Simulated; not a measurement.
`C[Si](N)(N)N` + `[CH3][Ge][O][SiH3]` → `C[Si](C)(N)N` + `[NH2][Ge][O][SiH3]`  (redistribution)

Calculated with an electronic-structure code (gas phase, PBE0-D4/def2-TZVP geometries, no zero-point term in ΔE). CBS: MP2 limit from def2 TZ/QZ plus the TZ coupled-cluster correction, frozen cores. Functionals use def2-TZVPP. B3LYP here is the variant with VWN-RPA as its local correlation; programs differ in this. HSE06 is defined as in plane-wave codes. For Ge outer-core shells are correlated without core-valence functions, which leaves a few kJ/mol of doubt a bond. Scalar relativity is left out up to krypton. One conformer a species, not always the lowest.

```csv
level,ΔE (kJ/mol),difference from CCSD(T)/CBS
LDA (SPW92),-30.6,-6.5
PBE-D4,-30.1,-6.0
revPBE-D4,-28.6,-4.5
BLYP-D4,-28.9,-4.8
r2SCAN-D4,-30.2,-6.1
B97M-V,-26.1,-2.0
PBE0-D4,-27.0,-2.9
B3LYP-D4,-26.8,-2.7
r2SCANh-D4,-28.8,-4.7
r2SCAN0-D4,-27.0,-2.9
BHLYP-D4,-23.8,0.3
CAM-B3LYP-D4,-26.6,-2.5
ωB97X-V,-27.0,-2.9
B2PLYP,-26.9,-2.8
PBE-QIDH,-25.6,-1.5
PBE,-30.1,-6.0
revPBE,-30.0,-5.9
BLYP,-29.5,-5.4
r2SCAN,-30.1,-6.0
PBE0,-27.0,-2.9
B3LYP,-27.0,-2.9
r2SCAN0,-26.8,-2.7
HSE06,-26.9,-2.8
BHLYP,-23.8,0.3
CAM-B3LYP,-26.5,-2.4
LC-ωPBE,-26.7,-2.6
RPA@PBE/def2-TZVPP,-24.8,-0.7
HF/def2-SVP,-25.2,-1.1
MP2/def2-SVP,-36.6,-12.5
CCSD/def2-SVP,-32.9,-8.8
CCSD(T)/def2-SVP,-35.1,-11.0
MP2/def2-TZVPP,-26.1,-2.0
SCS-MP2/def2-TZVPP,-25.4,-1.3
CCSD/def2-TZVPP,-22.5,1.6
HF/def2-QZVPP,-19.9,4.2
MP2/def2-QZVPP,-26.0,-1.9
SCS-MP2/def2-QZVPP,-25.1,-1.0
HF/CBS(def2),-19.8,4.3
MP2/CBS(def2),-26.1,-2.0
CCSD/CBS(def2),-22.5,1.6
CCSD(T)/CBS,-24.1,0
```

Largest T1 diagnostic among the species: 0.014.

From PBE to PBE0 (25 % exact exchange), in def2-TZVPP and without D4, ΔE moves by +3.1 kJ/mol. In def2-TZVPP, CCSD(T) changes the Hartree–Fock value by −3.9 kJ/mol (the triples alone add −1.6 kJ/mol) and MP2 changes it by −5.9 kJ/mol.

CCSD(T)/CBS has its own doubt, a few kJ/mol and more with outer-core shells, so smaller differences from it don't rank the levels.

Wall-clock times of runs on species here (9 to 15 atoms): revPBE-D4/def2-TZVPP single point (4 runs), 1.4 to 3.6 s each; CAM-B3LYP-D4/def2-TZVPP single point (4 runs), 2.4 to 11 s each; CCSD(T)/def2-SVP single point (4 runs), 3.1 to 15 s each; PBE0-D4/def2-TZVP vibrational analysis (4 runs), 77 s to 7.9 min each. They ran on 2 to 4 threads of various Arm Neoverse and Intel Xeon processors (where recorded). Some hosts were shared, so the times are rough. The program was a development build.
